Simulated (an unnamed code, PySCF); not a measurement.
In(OH)3(OH2) (H5InO4), SMILES O.[OH][In]([OH])[OH] (of its parts, which are bonded in the computed structure), neutral, multiplicity 1.

Geometry optimised at PBE-D3(BJ)/def2-SVP. The structure was generated by enumeration; whether it is a known compound was not checked. The def2 effective core potentials stand for the cores of In; spin–orbit coupling is left out. The values are those of a single conformer.

Vertical ionisation energy (IE) and electron affinity (EA) in eV. Rows of orbital energies are one-electron estimates. Where ΔSCF, EOM or ADC give a negative EA the extra electron is unbound and the value depends on the basis.

```
level                                                                   IE    EA
-------------------------------------------------------------------  -----  ----
−ε(HOMO), −ε(LUMO), M06-2X/def2-TZVP (PySCF)                         10.25  0.99
−ε(HOMO), −ε(LUMO), PBE/def2-TZVP (PySCF)                             6.68  2.66
ΔSCF, PBE0/def2-SVPD (unnamed code), final states of multiplicity 2 and 2      …     …
ΔSCF, PBE/def2-SVPD (unnamed code), final states of multiplicity 2 and 2    9.84  0.60
```

### Question
Fill in the missing entries. (Estimate from the structure and the level; the computed values follow.)

### Answer

- ΔSCF, PBE0/def2-SVPD (unnamed code), final states of multiplicity 2 and 2, IE: 10.57
- ΔSCF, PBE0/def2-SVPD (unnamed code), final states of multiplicity 2 and 2, EA: 0.42

### Question
What vertical singlet–triplet gap does ΔSCF give with PBE0/def2-SVPD (unnamed code) and with PBE/def2-SVPD (unnamed code)? (An estimate is asked for; the answer gives what the named calculation found.)

### Answer
4.76 and 4.02 eV (triplet above singlet where positive).
